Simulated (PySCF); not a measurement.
Job file and geometry (Å, from GFN2-xTB) of an NMR shielding run on SMILES FC(F)[SiH2]C#[C][GeH3], C$_{3}$H$_{6}$F$_{2}$GeSi, PySCF 2.14.0, density-fitted response routines, GIAO PBE0/pcSseg-1 NMR shielding, non-relativistic, gas phase; density fitting, a coarse starting grid and PySCF grid level 2 are the driver's defaults:

```
$ OMP_NUM_THREADS=1 python probes_run.py task.json out

{"job": {"kind": "nmr", "xc": "PBE0", "basis": "pcSseg-1"}, "charge": 0, "multiplicity": 1}
F     -2.413455    -1.568699    -0.205679
C     -2.454981    -0.485875     0.620646
F     -3.777097    -0.185779     0.776830
Si    -1.509429     1.020883    -0.159443
C      0.265417     0.511665    -0.122476
C      1.427690     0.166831    -0.120660
Ge     3.239655    -0.393296    -0.131369
H     -2.088177    -0.820563     1.601301
H     -1.770026     2.159780     0.721683
H     -2.001212     1.186599    -1.525167
H      3.719022    -0.392189    -1.541608
H      3.320050    -1.763463     0.446767
H      4.038156     0.564594     0.685386
```

**Question.** Write the output of this run.

**Answer.** 
```
coarse grid: 54800 points
cycle   1  E = -2682.9290596070  dE = -1.474e-03  |g| = 1.097e+00  |ddm| = 3.647e+00
cycle   2  E = -2682.8341414178  dE =  9.492e-02  |g| = 1.306e+00  |ddm| = 1.396e+00
cycle   3  E = -2683.0540627914  dE = -2.199e-01  |g| = 1.433e-01  |ddm| = 8.414e-01
cycle   4  E = -2683.0568564218  dE = -2.794e-03  |g| = 6.142e-02  |ddm| = 9.756e-02
cycle   5  E = -2683.0572773256  dE = -4.209e-04  |g| = 1.338e-02  |ddm| = 4.058e-02
cycle   6  E = -2683.0573089858  dE = -3.166e-05  |g| = 7.645e-03  |ddm| = 1.358e-02
cycle   7  E = -2683.0573231824  dE = -1.420e-05  |g| = 8.065e-04  |ddm| = 5.443e-03
cycle   8  E = -2683.0573233233  dE = -1.409e-07  |g| = 3.513e-04  |ddm| = 1.187e-03
final grid: 114032 points
cycle   9  E = -2683.0573178774  dE = -2.290e-09  |g| = 4.066e-04  |ddm| = 1.221e-03
cycle  10  E = -2683.0573178538  dE =  2.360e-08  |g| = 5.533e-04  |ddm| = 7.478e-04
cycle  11  E = -2683.0573179095  dE = -5.572e-08  |g| = 6.335e-05  |ddm| = 4.045e-04
cycle  12  E = -2683.0573179103  dE = -8.504e-10  |g| = 1.576e-05  |ddm| = 5.206e-05
converged SCF energy = -2683.0573179103

GIAO shielding tensors (ppm)
atom      isotropic    diamagn.    paramagn.     s11        s22        s33       span
  0 F      318.786     474.202    -155.416    190.662    318.984    446.712    256.050
  1 C       59.516     249.276    -189.760     39.579     63.691     75.276     35.698
  2 F      319.613     468.965    -149.351    190.910    318.945    448.985    258.075
  3 Si     422.826     881.396    -458.570    405.541    424.070    438.867     33.326
  4 C       75.267     263.382    -188.115    -23.134    -19.454    268.389    291.523
  5 C       68.932     274.888    -205.956    -29.692    -29.261    265.749    295.441
  6 Ge    1616.094    2754.617   -1138.523   1589.997   1591.500   1666.784     76.787
  7 H       25.196      30.179      -4.983     23.068     25.622     26.897      3.829
  8 H       27.354      28.407      -1.053     23.748     26.046     32.268      8.520
  9 H       27.247      28.360      -1.114     24.052     25.758     31.929      7.877
 10 H       27.757      27.853      -0.096     20.822     23.012     39.437     18.615
 11 H       27.755      28.332      -0.576     20.747     23.158     39.361     18.614
 12 H       27.778      27.736       0.042     20.830     22.979     39.524     18.693
```

Relativistic effects, spin–orbit coupling among them, are left out; they matter for Ge and for the light atoms bonded to it.

Size and cost of the density-fitted run: 180 basis functions, 26 s wall time on 1 thread of an Arm Neoverse V1, shared host; peak memory 0.82 GiB.
